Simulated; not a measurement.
All-electron atom: Bi in [Hg] 6p3.

Method: scalar-relativistic Kohn-Sham, SCAN, spin-polarised, spherical densities, finite nucleus; open shells are filled with parallel spins first (spin-orbit coupling, left out, can overturn this in heavy ions); meta-GGA in the generalised Kohn-Sham scheme; Fermi nuclear charge, rms radius 5.5211 fm; computed with a radial shooting solver on a logarithmic mesh with Libxc functionals.

Energy parts (eV):
| part | energy |
|---|---|
| total | -585796.75 |
| kinetic | 663986.76 |
| electron-nucleus | -1463893.58 |
| Hartree | 224889.80 |
| exchange-correlation | -10779.74 |

Orbitals (lengths in bohr, moments of r in powers of bohr):
orbital  occ.  eigenvalue (eV)      <r>
1s up       1        -90723.59  0.01579
1s down     1        -90723.55  0.01579
2s up       1        -16331.55  0.06646
2s down     1        -16331.53  0.06646
2p up       3        -13970.34  0.06054
2p down     3        -13970.31  0.06054
3s up       1        -3955.785   0.1714
3s down     1        -3955.762   0.1714
3p up       3        -3277.584   0.1737
3p down     3        -3277.555   0.1737
3d up       5        -2593.873   0.1576
3d down     5        -2593.842   0.1576
4s up       1        -914.6754   0.3769
4s down     1        -914.6456   0.3769
4p up       3        -691.4741   0.4021
4p down     3        -691.4472   0.4021
4d up       5        -435.0680   0.4224
4d down     5        -435.0279   0.4224
4f up       7        -153.8821   0.4411
4f down     7        -153.8162   0.4411
5s up       1        -160.2448   0.8325
5s down     1        -160.2532   0.8335
5p up       3         -97.6943   0.9483
5p down     3         -97.7693   0.9482
5d up       5         -27.4564    1.241
5d down     5         -27.2105    1.228
6s up       1         -15.6126    2.217
6s down     1         -13.7156    2.139
6p up       3          -5.5624    2.976

The highest occupied level is 6p up at -5.562 eV. The density falls to 0.001 e/bohr^3 at r = 4.72 bohr. Spin moment in Bohr magnetons: 3. The spin density at the nucleus is -21.91 e/bohr^3 (1s -0.47, 2s 0.19, 3s 0.94, 4s 1.40, 5s 6.83, 6s -30.80).

Empty levels of this run are not shown, since the potential may be unsettled where no density lies.

Cost: the run behind this took 0.41 s on one thread (processor not recorded).
